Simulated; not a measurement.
Isolated molecules relaxed with PBE0-D4/def2-TZVP; ΔE leaves out vibrations. CCSD(T)/CBS adds triple-zeta CCSD(T) − MP2 to the extrapolated MP2 energy (def2 sets, frozen cores). DFT in def2-TZVPP. HSE06 is defined as in plane-wave codes. Scalar relativity is left out up to krypton. One conformer a species, not always the lowest.

Reaction (ligand exchange at the Al–C bond): `[AlH2][CH2][SiH2]CCl` + `[CH3][Zn][NH2]` → `[CH3][Zn][NH][AlH2]` + `C[SiH2]CCl`

```tsv
level	ΔE (kJ/mol)
HSE06	-99.3
CCSD(T)/def2-SVP	-125.3
```

Q: What does CCSD(T)/CBS give? (An estimate is asked.)

A: the program gave: -103.7 kJ/mol. The listed levels differ from it by 4.4, -21.6 kJ/mol.

Largest T1 diagnostic among the species: 0.014.

In def2-TZVPP, CCSD(T) changes the Hartree–Fock value by +5.4 kJ/mol (the triples alone add +0.1 kJ/mol) and MP2 changes it by +4.4 kJ/mol. At CCSD(T), def2-SVP lies −21.7 kJ/mol from the extrapolated value and def2-TZVPP −2.6 kJ/mol.

CCSD(T)/CBS has its own doubt, a few kJ/mol, so smaller differences from it don't rank the levels.

Wall times of runs on species here (8 to 13 atoms): PBE0-D4/def2-TZVPP single point (4 runs), 1.3 to 12 s each; CCSD(T)/def2-TZVPP single point (2 runs), 73 s to 9.6 min each. They ran on 4 threads of AMD EPYC 7571 or Arm Neoverse V2. The hosts were shared with other jobs. The program was a development build.
